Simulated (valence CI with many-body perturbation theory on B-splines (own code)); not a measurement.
**Hs66+: magnetic and hyperfine properties of the levels**

Calculated by configuration interaction combined with many-body perturbation theory (CI+MBPT): six valence electrons over a frozen Dirac-Fock core [Kr], a basis of 7 s, 7 p, 8 d, 6 f, 4 g, 1 h functions for each j, with the one-electron correlation potential Σ1, the two-electron term Σ2, the three-electron term Σ3, Breit, model QED; selected CI, second order for the rest, scaled by the run's own slope (own B-spline code, finite nucleus).

The last digits are not significant, and no measured levels were compared; by estimate large intervals hold to a few tenths of a per cent, small ones and those within an open d or f shell to about a per cent. Among the levels kept, up to 480 cm⁻¹ of a level comes from second order outside the variational space, and about a tenth of that is noise between levels of different J, which matters for small intervals. The list stops below the first excitations out of the core. Only levels of the ground parity were solved; by the run's estimate the other parity begins above the list, which can be wrong where configurations are misplaced.

A/g_I is the dipole constant over the nuclear g factor μ/I (μ in nuclear magnetons, uniformly magnetised nucleus), B/Q the quadrupole constant per barn. Both hold the static response of the core; the bare values leave it out. Large factors of s and p1/2 electrons are usually good to 5 to 10 %; those of open d and f shells near neutrality can be off by tens of per cent, and small factors of p3/2, d and f electrons come from cancelling terms and can be off by a factor of two or in sign, in half-filled shells by more. B is blank for J = 1/2, where it vanishes, and for nearly pure S terms. Energies count from the lowest level. Levels with J = 0 are left out.

Levels are named by their leading jj configuration (3d3/2^4 stands for four electrons in 3d with j = 3/2), which in mixed levels can hold well under half, so a name can repeat and another be missing. Letters in brackets count levels of one name in rising energy.

```csv
Level,E (cm⁻¹),g,A/g_I (MHz),A/g_I bare,B/Q (MHz/b),B/Q bare
(4d3/2^4 4d5/2^2) J=4,0,1.205,42300,45100,82900,79200
(4d3/2^4 4d5/2^2) J=2,42339,1.216,41700,44700,-55800,-53300
(4d3/2^3 4d5/2^3) J=3 [a],1003000,1.299,23500,27200,-9150,-9390
(4d3/2^3 4d5/2^3) J=4 [a],1004800,1.186,43600,46100,87500,84900
(4d3/2^3 4d5/2^3) J=1 [a],1029600,1.194,48200,51100,-27200,-25600
(4d3/2^3 4d5/2^3) J=5,1049400,1.127,56000,57900,52200,50700
(4d3/2^3 4d5/2^3) J=6,1052300,1.092,64200,65800,-104000,-101000
(4d3/2^3 4d5/2^3) J=2 [a],1086400,1.011,78400,79200,-58300,-55400
(4d3/2^3 4d5/2^3) J=3 [b],1096000,1.069,68300,69700,-3860,-4750
(4d3/2^3 4d5/2^3) J=1 [b],1170300,1.296,16500,19800,61500,58900
(4d3/2^3 4d5/2^3) J=4 [b],1173300,1.050,72400,73700,-93600,-90800
(4d3/2^3 4d5/2^3) J=3 [c],1177600,1.054,71900,73100,-102000,-97500
(4d3/2^3 4d5/2^3) J=2 [b],1180500,1.116,58400,60300,130000,125000
```

The calculation behind this needed 15 min of wall time on one thread of Intel Xeon at 2.3 GHz. The host was shared, so the time is rough.
